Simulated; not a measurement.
Consider the redistribution: `C[Si](O)(S)BF` + `NC[SiH3]` → `C[SiH](O)S` + `NC[SiH2]BF`.

Isolated molecules relaxed with PBE0-D4/def2-TZVP; ΔE leaves out vibrations. CCSD(T)/CBS adds triple-zeta CCSD(T) − MP2 to the extrapolated MP2 energy (def2 sets, frozen cores). Functionals use def2-TZVPP. B3LYP here is the variant with VWN-RPA as its local correlation; programs differ in this. Each species was taken in one conformer, which may not be the lowest.

```tsv
level	ΔE (kcal/mol)	difference from CCSD(T)/CBS
r2SCAN-D4	-0.5	0.3
PBE0-D4	-0.5	0.3
B3LYP-D4	0.0	0.8
PBE	-0.7	0.1
MP2/def2-TZVPP	-0.5	0.3
CCSD/def2-TZVPP	-0.9	-0.1
CCSD(T)/def2-TZVPP	-0.7	0.1
MP2/def2-QZVPP	-0.6	0.2
SCS-MP2/def2-QZVPP	-0.7	0.1
CCSD/CBS(def2)	-1.0	-0.2
CCSD(T)/CBS	-0.8	0
```

Largest T1 diagnostic among the species: 0.013.

The D4 term adds +0.9 kcal/mol with B3LYP and +0.5 kcal/mol with PBE0; it sums over pairs of atoms, weighted by their polarisabilities, and B3LYP, whose exchange is more repulsive, gets the larger term.

CCSD(T)/CBS has its own doubt, a few kJ/mol and more with outer-core shells, so smaller differences from it don't rank the levels.

Wall-clock times of runs on species here: PBE0-D4/def2-TZVP vibrational analysis (2 runs), 81 s to 2.5 min each. They ran on 2 threads of Arm Neoverse V2. Shared hosts; development build.
